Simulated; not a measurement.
Species: Ne+. Configuration: [He] 2s2 2p4 3s1 (not the ground configuration). Method: Dirac Kohn-Sham, exchange-only B88, spin-unpolarised, spherical densities, finite nucleus; open shells fill j = l - 1/2 first; Fermi nuclear charge, rms radius 3.0055 fm; computed with a radial shooting solver on a logarithmic mesh with Libxc functionals.

Unscreened Slater integrals over Kohn-Sham orbitals (cm^-1). Large and small components are both included.

F0(3s1/2,3s1/2): 63415
F0(3s1/2,2p3/2): 84099
G1(3s1/2,2p3/2): 5748.6
F0(3s1/2,2p1/2): 84115
G1(3s1/2,2p1/2): 5742.1
F0(3s1/2,2s1/2): 83908
G0(3s1/2,2s1/2): 4467.3
F0(2p3/2,2p3/2): 247190
F2(2p3/2,2p3/2): 112380
F0(2p3/2,2p1/2): 247450
G2(2p3/2,2p1/2): 112430
F0(2p3/2,2s1/2): 241960
G1(2p3/2,2s1/2): 145900
F0(2p1/2,2p1/2): 247720
F0(2p1/2,2s1/2): 242190
G1(2p1/2,2s1/2): 145940
F0(2s1/2,2s1/2): 239260

The run behind this needed 0.07 s of wall time on one thread (processor not recorded).
